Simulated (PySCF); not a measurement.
This script is equivalent to a calculation on At³⁺ (astatine, charge +3).

```python
from pyscf import gto, scf, dft, mp, cc
import basis_set_exchange as bse
mol = gto.M(atom="At 0 0 0", charge=3, spin=2, symmetry="D2h",
            basis=gto.basis.parse(bse.get_basis("aug-cc-pwCVTZ-DK3", elements=["At"], fmt="nwchem")),
            nucmod="G")
mf = dft.UKS(mol, xc="HYB_MGGA_XC_R2SCANH").sfx2c1e()
mf.irrep_nelec = {'Ag': (12, 12), 'B1g': (3, 3), 'B2g': (3, 3), 'B3g': (3, 3), 'Au': (1, 1), 'B1u': (7, 6), 'B2u': (7, 6), 'B3u': (6, 6)}
mf.kernel()
```

(1) What total energy does it give?

(2) Which occupied shell lies highest, and where?

(3) What is ⟨S²⟩, and what would a pure spin state give?

Spin-orbit coupling is strong in this species (close to jj coupling), so the high-spin LS determinant is a model state, not a physical level.

Answers

(1) -22868.94 hartree (calculated).

(2) 6p α, at -34.019 eV.

(3) 2.003, against 2.00.
